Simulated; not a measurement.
Reactions of C₂H₈BNO₂ (`COB(N)OC`).

Isolated molecules relaxed with PBE0-D4/def2-TZVP; ΔE leaves out vibrations. CBS: MP2 limit from def2 TZ/QZ plus the TZ coupled-cluster correction, frozen cores. This one scheme is used for every species. Functionals use def2-TZVPP. One conformer a species, not always the lowest. Close contacts that the SMILES don't draw, and that count in the energies: S···B 2.15 Å in `CBCS`; S···B 2.35 Å in `CB(C)CS`.

| reaction | r2SCAN-D4 (eV) | ωB97X-V (eV) | PBE-D4 (eV) | HF/CBS(def2) (eV) | CCSD(T)/CBS(def2) (eV) |
| --- | --- | --- | --- | --- | --- |
| `COB(N)OC` + `CC(C)N` → `COB(N)N` + `COC(C)C` | 0.30 | 0.31 | 0.28 | 0.36 | 0.33 |
| `COB(N)OC` + `O[Si]F` → `CO[Si]F` + `COB(N)O` | -0.05 | -0.04 | -0.06 | -0.05 | -0.03 |
| `COB(N)OC` + `CBCS` → `CB(C)CS` + `COB(N)O` | -1.01 | -0.97 | -0.97 | -0.97 | -1.03 |
| `COB(N)OC` + `[SiH3]S[SiH2]S` → `COB(N)S` + `CO[SiH2]S[SiH3]` | 0.20 | 0.19 | 0.21 | 0.22 | 0.20 |
| `COB(N)OC` + `N=C=S` → `CN=C=S` + `COB(N)O` | -0.38 | -0.39 | -0.41 | -0.44 | -0.41 |
| `COB(N)OC` + `NC(=O)S` → `COB(S)OC` + `NC(N)=O` | -0.05 | -0.11 | -0.04 | -0.12 | -0.05 |
| `COB(N)OC` + `O[SiH2]O[SiH](O)O` → `CO[SiH](O)O[SiH2]O` + `COB(N)O` | -0.02 | -0.02 | -0.02 | -0.03 | -0.01 |
| `COB(N)OC` + `COC(C)=O` → `COB(OC)OC` + `CC(N)=O` | -0.22 | -0.21 | -0.21 | -0.27 | -0.20 |
| `COB(N)OC` + SiH₄ → `COB(N)[SiH3]` + CH₃OH | 1.38 | 1.39 | 1.19 | 1.67 | 1.39 |

Largest T1 diagnostic: 0.019, for `N=C=S`.

Wall-clock times of runs on species here (4 to 16 atoms): PBE-D4/def2-TZVPP single point (25 runs), 0.6 to 16 s each on 2 to 8 threads, plus one NVIDIA H100 GPU for 4 of the runs; PBE0-D4/def2-TZVP vibrational analysis (19 runs), 9 s to 3.7 min each on 2 to 8 threads, plus one NVIDIA H100 GPU for one of the runs. They ran on various AMD EPYC, Arm Neoverse and Intel Xeon processors (where recorded). Some hosts and some GPUs were shared, and the program was a development build.
